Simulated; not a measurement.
`O[SiH2]/C=[CH]\[GeH2][OH]` + `N[Si](O)(O)O` → `O[SiH2]N[Si](O)(O)O` + `C=[CH][GeH2][OH]`  (ligand exchange at the Si–C bond)

Computed with an electronic-structure code on PBE0-D4/def2-TZVP structures; ΔE is electronic, products minus reactants. CBS: MP2 limit from def2 TZ/QZ plus the TZ coupled-cluster correction, frozen cores. For Ge outer-core shells are correlated without core-valence functions, which leaves a few kJ/mol of doubt a bond. Scalar relativity is left out up to krypton. Each species was taken in one conformer, which may not be the lowest.

| species | MP2/def2-TZVPP energy (Eh) |
| --- | --- |
| `O[SiH2]/C=[CH]\[GeH2][OH]` | -2595.76615 |
| `N[Si](O)(O)O` | -572.29403 |
| `O[SiH2]N[Si](O)(O)O` | -937.74259 |
| `C=[CH][GeH2][OH]` | -2230.34789 |

Task: Work out ΔE.

Result: ΔE = (-937.74259) + (-2230.34789) − (-2595.76615) − (-572.29403) = -0.03030 Eh = -0.82 eV. CCSD(T)/CBS gives -0.80 eV.

Largest T1 diagnostic among the species: 0.012.

From PBE to PBE0 (25 % exact exchange), in def2-TZVPP and without D4, ΔE moves by −0.04 eV. In def2-TZVPP, CCSD(T) changes the Hartree–Fock value by +0.08 eV (the triples alone add +0.01 eV) and MP2 changes it by +0.08 eV.

Wall-clock times of runs on species here (10 to 14 atoms): PBE0-D4/def2-TZVPP single point (4 runs), 0.95 to 10 s each on 2 to 4 threads, plus one NVIDIA H100 GPU for 2 of the runs; PBE0-D4/def2-TZVP vibrational analysis, 44 s on 4 threads. They ran on various AMD EPYC and Arm Neoverse processors. The hosts and some GPUs were shared with other jobs. The program was a development build.
